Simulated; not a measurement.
Species: Po III. Configuration: [Xe] 4f14 5d9 6s2 6p3 (not the ground configuration).

Calculated with a radial shooting solver on a logarithmic mesh with Libxc functionals: Dirac Kohn-Sham, PBE, spin-unpolarised, spherical densities, finite nucleus; open shells are shared between the two j in proportion to 2j + 1; Fermi nuclear charge, rms radius 5.5628 fm.

Energy parts (eV):
part                       energy
total                  -605133.18
kinetic                 710066.83
electron-nucleus      -1534116.33
Hartree                 229965.81
exchange-correlation    -11049.48

Orbitals (lengths in bohr, moments of r in powers of bohr; r(90%) holds 90 % of the orbital's charge):
1s1/2: occ. 2; eigenvalue (eV) -93060.36; r(90%) 0.0285; <r^2> 0.0003358
2s1/2: occ. 2; eigenvalue (eV) -16802.58; r(90%) 0.102; <r^2> 0.005020
2p1/2: occ. 2; eigenvalue (eV) -16160.47; r(90%) 0.0887; <r^2> 0.003517
2p3/2: occ. 4; eigenvalue (eV) -13704.38; r(90%) 0.101; <r^2> 0.004695
3s1/2: occ. 2; eigenvalue (eV) -4096.661; r(90%) 0.248; <r^2> 0.03249
3p1/2: occ. 2; eigenvalue (eV) -3804.234; r(90%) 0.239; <r^2> 0.02944
3p3/2: occ. 4; eigenvalue (eV) -3252.412; r(90%) 0.263; <r^2> 0.03573
3d3/2: occ. 4; eigenvalue (eV) -2771.763; r(90%) 0.237; <r^2> 0.02715
3d5/2: occ. 6; eigenvalue (eV) -2655.216; r(90%) 0.243; <r^2> 0.02885
4s1/2: occ. 2; eigenvalue (eV) -971.9480; r(90%) 0.530; <r^2> 0.1546
4p1/2: occ. 2; eigenvalue (eV) -843.8291; r(90%) 0.538; <r^2> 0.1562
4p3/2: occ. 4; eigenvalue (eV) -706.9152; r(90%) 0.587; <r^2> 0.1866
4d3/2: occ. 4; eigenvalue (eV) -498.1423; r(90%) 0.607; <r^2> 0.1920
4d5/2: occ. 6; eigenvalue (eV) -472.5866; r(90%) 0.623; <r^2> 0.2023
4f5/2: occ. 6; eigenvalue (eV) -201.0659; r(90%) 0.672; <r^2> 0.2158
5s1/2: occ. 2; eigenvalue (eV) -195.7539; r(90%) 1.15; <r^2> 0.7310
4f7/2: occ. 8; eigenvalue (eV) -195.0824; r(90%) 0.681; <r^2> 0.2218
5p1/2: occ. 2; eigenvalue (eV) -150.4349; r(90%) 1.23; <r^2> 0.8242
5p3/2: occ. 4; eigenvalue (eV) -122.9895; r(90%) 1.35; <r^2> 0.9962
5d3/2: occ. 3.6; eigenvalue (eV) -58.4354; r(90%) 1.67; <r^2> 1.458
5d5/2: occ. 5.4; eigenvalue (eV) -54.8269; r(90%) 1.73; <r^2> 1.553
6s1/2: occ. 2; eigenvalue (eV) -36.2604; r(90%) 2.76; <r^2> 4.149
6p1/2: occ. 1; eigenvalue (eV) -25.3677; r(90%) 3.22; <r^2> 5.556
6p3/2: occ. 2; eigenvalue (eV) -21.8018; r(90%) 3.56; <r^2> 6.819

The highest occupied level is 6p3/2 at -21.802 eV. The density falls to 0.001 e/bohr^3 at r = 4.08 bohr. Summed over all electrons, <r^2> = 55.23 bohr^2, which gives a Langevin (diamagnetic) susceptibility term of -43.7 x 10^-6 cm^3/mol. The electron density at the nucleus is 3.216e+06 e/bohr^3.

Time and hardware: the run behind this took 0.23 s on one thread (processor not recorded).
